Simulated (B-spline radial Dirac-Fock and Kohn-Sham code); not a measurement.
## Form factor and incoherent scattering function of Md⁶³⁺

System: mendelevium as Md⁶³⁺, [Kr] 4d2.

These are calculated numbers from a radial B-spline solver; the model is configuration-average Dirac-Fock orbitals. f₀ is the Fourier transform of the spherical electron density, S the Waller-Hartree incoherent function, and s = sin θ/λ. The electron scattering factor follows from the Mott-Bethe formula f_e = 0.023934 Å⁻¹·(Z − f₀)/s².

```
s (Å⁻¹)      f₀       S  f_e (Å)
      0  38.000   0.000        –
   0.05  37.979   0.020  603.338
   0.06  37.970   0.029  419.046
   0.08  37.946   0.051  235.802
    0.1  37.916   0.079  150.985
   0.12  37.879   0.114  104.912
   0.16  37.786   0.202   59.101
    0.2  37.666   0.315   37.896
   0.25  37.480   0.488   24.325
   0.31  37.206   0.742   15.888
    0.4  36.694   1.209    9.619
    0.5  35.994   1.835    6.223
   0.63  34.902   2.784    3.986
    0.8  33.223   4.180    2.535
   1.01  30.887   6.020    1.645
   1.27  27.837   8.296    1.086
   1.61  24.010  11.083    0.711
   2.03  20.026  14.134    0.470
   2.57  16.275  17.377    0.307
   3.25  13.012  20.497    0.199
    4.1   9.951  23.529    0.130
   5.18   7.191  26.627    0.084
   6.55   5.411  29.564    0.053
```

f₀ starts at the number of electrons, 38, and has fallen to half at s ≈ 2.18 Å⁻¹. The sum of ⟨r²⟩ over the electrons is 1.142 bohr². For an ion f_e diverges as s goes to zero, because of the net charge.
